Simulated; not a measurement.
All-electron atom: H in 1s1 (the NIST ground configuration).

Method: non-relativistic Kohn-Sham, PBEsol, spin-polarised, spherical densities, point nucleus; open shells are filled with parallel spins first; computed with a radial shooting solver on a logarithmic mesh with Libxc functionals.

Energy parts (hartree):
part                    energy
total                 -0.48872
kinetic                0.48210
electron-nucleus      -0.98148
Hartree                0.30345
exchange-correlation  -0.29279

Orbitals (lengths in bohr, moments of r in powers of bohr; r(90%) holds 90 % of the orbital's charge):
| orbital | occ. | eigenvalue (hartree) | r(90%) | <r> |
|---|---|---|---|---|
| 1s up | 1 | -0.27163 | 2.80 | 1.557 |

The highest occupied level is 1s up at -7.391 eV. Spin moment in Bohr magnetons: 1. The spin density at the nucleus is 0.3150 e/bohr^3 (1s 0.3150), a Fermi contact field of 16.5 T.

Cost: the run behind this took 0.05 s of wall time on one thread (processor not recorded).
